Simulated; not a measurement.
Results of a calculation; reference values are marked as such.
All-electron atom: the einsteinium ion Es46+ in [Kr] 4d10 4f7. Code: a radial shooting solver on a logarithmic mesh with Libxc functionals. Model: non-relativistic Kohn-Sham, r2SCAN, spin-polarised, spherical densities, point nucleus; open shells are filled with parallel spins first (spin-orbit coupling, left out, can overturn this in heavy ions); meta-GGA in the generalised Kohn-Sham scheme; relativity is left out, which matters for an element this heavy.

Radial electron density D(r) = 4 pi r^2 rho(r):

```
   r/bohr * D(r) (the largest magnitude, 185, reaches the edge; | marks zero)
 0.001499 |   *
 0.001905 |      *
 0.002422 |         *
 0.003079 |             *
 0.003914 |                  *
 0.004976 |                       *
 0.006326 |                             *
 0.008042 |                                  *
  0.01022 |                                     *
    0.013 |                                     *
  0.01652 |                                   *
    0.021 |                                   *
  0.02691 |                                       *
  0.03421 |                                                *
  0.04349 |                                                      *
  0.05529 |                                                     *
  0.07029 |                                                *
  0.08936 |                                                *
   0.1136 |                                                    *
   0.1444 |                                             *
   0.1836 |                                *
   0.2334 |                               *
   0.2967 |                               *
   0.3771 |                   *
   0.4794 |     *
   0.6095 |*
   0.7748 *
    0.985 *
```

D(r) has 4 maxima, at r = 0.0115, 0.0471, 0.115, 0.274 bohr, and minima at 0.0194, 0.0780, 0.210 bohr, inside which lie 1.90, 11.56, 30.81 electrons.

The calculation behind this needed 5.9 s (wall time) on one thread (processor not recorded).
